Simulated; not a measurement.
Reactions of CH$_{7}$FOSi$_{2}$, SMILES `O[SiH2][SiH2]CF`.

Gas-phase electronic energies from the program, PBE0-D4/def2-TZVP geometries. CCSD(T)/CBS is the MP2 limit (def2-TZVPP, def2-QZVPP) plus CCSD(T) − MP2 in def2-TZVPP, frozen cores. This one scheme is used for every species. Functionals use def2-TZVPP. For Ge outer-core shells are correlated without core-valence functions, which leaves a few kJ/mol of doubt a bond. Scalar relativity is left out up to krypton. One conformer a species, not always the lowest.

```json
{"reaction": "`O[SiH2][SiH2]CF` + H₂ → `C[SiH2][SiH2]O` + H–F", "CCSD/CBS(def2) (kJ/mol)": "-142", "ωB97M-V (kJ/mol)": "-130", "CCSD(T)/CBS(def2) (kJ/mol)": "-140"}
{"reaction": "`O[SiH2][SiH2]CF` + PH₃ → `O[SiH2][SiH2]P` + fluoromethane", "CCSD/CBS(def2) (kJ/mol)": "-49", "ωB97M-V (kJ/mol)": "-44", "CCSD(T)/CBS(def2) (kJ/mol)": "-51"}
{"reaction": "`O[SiH2][SiH2]CF` + `[CH2]1[NH][AlH]1` → `FC[N]1[CH2][AlH]1` + `O[SiH2][SiH3]`", "CCSD/CBS(def2) (kJ/mol)": "-9", "ωB97M-V (kJ/mol)": "-10", "CCSD(T)/CBS(def2) (kJ/mol)": "-9"}
{"reaction": "`O[SiH2][SiH2]CF` + `S[SiH](Cl)Cl` → `O[SiH2]S[SiH](Cl)Cl` + `FC[SiH3]`", "CCSD/CBS(def2) (kJ/mol)": "-89", "ωB97M-V (kJ/mol)": "-95", "CCSD(T)/CBS(def2) (kJ/mol)": "-91"}
{"reaction": "`O[SiH2][SiH2]CF` + CH₃OH → `CO[SiH2][SiH2]O` + fluoromethane", "CCSD/CBS(def2) (kJ/mol)": "-106", "ωB97M-V (kJ/mol)": "-101", "CCSD(T)/CBS(def2) (kJ/mol)": "-104"}
{"reaction": "`O[SiH2][SiH2]CF` + ethylene → `C=C[SiH2][SiH2]O` + fluoromethane", "CCSD/CBS(def2) (kJ/mol)": "-24", "ωB97M-V (kJ/mol)": "-21", "CCSD(T)/CBS(def2) (kJ/mol)": "-25"}
{"reaction": "`O[SiH2][SiH2]CF` + `OC(O)F` → `O[SiH2]OC(O)F` + `FC[SiH3]`", "CCSD/CBS(def2) (kJ/mol)": "-127", "ωB97M-V (kJ/mol)": "-129", "CCSD(T)/CBS(def2) (kJ/mol)": "-125"}
{"reaction": "`O[SiH2][SiH2]CF` + `CCCO` → `CCCOCF` + `O[SiH2][SiH3]`", "CCSD/CBS(def2) (kJ/mol)": "10", "ωB97M-V (kJ/mol)": "6", "CCSD(T)/CBS(def2) (kJ/mol)": "9"}
{"reaction": "`O[SiH2][SiH2]CF` + `BO[SiH3]` → `O[SiH2]BO[SiH3]` + `FC[SiH3]`", "CCSD/CBS(def2) (kJ/mol)": "21", "ωB97M-V (kJ/mol)": "21", "CCSD(T)/CBS(def2) (kJ/mol)": "22"}
{"reaction": "`O[SiH2][SiH2]CF` + `[SH][GeH3]` → `O[SiH2][GeH2][SH]` + `FC[SiH3]`", "CCSD/CBS(def2) (kJ/mol)": "-21", "ωB97M-V (kJ/mol)": "-20", "CCSD(T)/CBS(def2) (kJ/mol)": "-20"}
```

Largest T1 diagnostic: 0.015, for `[CH2]1[NH][AlH]1`.

Wall-clock times of runs on species here (2 to 15 atoms): PBE0-D4/def2-TZVPP single point (25 runs), 0.05 to 3.8 s each on 2 to 4 threads, plus one NVIDIA H100 GPU for 3 of the runs; wB97M-V/def2-TZVPP single point (25 runs), 0.15 to 15 s each on 2 to 4 threads, plus one NVIDIA H100 GPU for 3 of the runs; CCSD(T)/def2-TZVPP single point (25 runs), 0.1 s to 5.9 min each on 2 to 4 threads, plus one NVIDIA H100 GPU for 4 of the runs; PBE0-D4/def2-TZVP vibrational analysis (15 runs), 0.15 s to 2.4 min each on 2 to 4 threads. They ran on various AMD EPYC, Arm Neoverse and Intel Xeon processors (where recorded). Some hosts and some GPUs were shared, so the times are rough. The program was a development build.
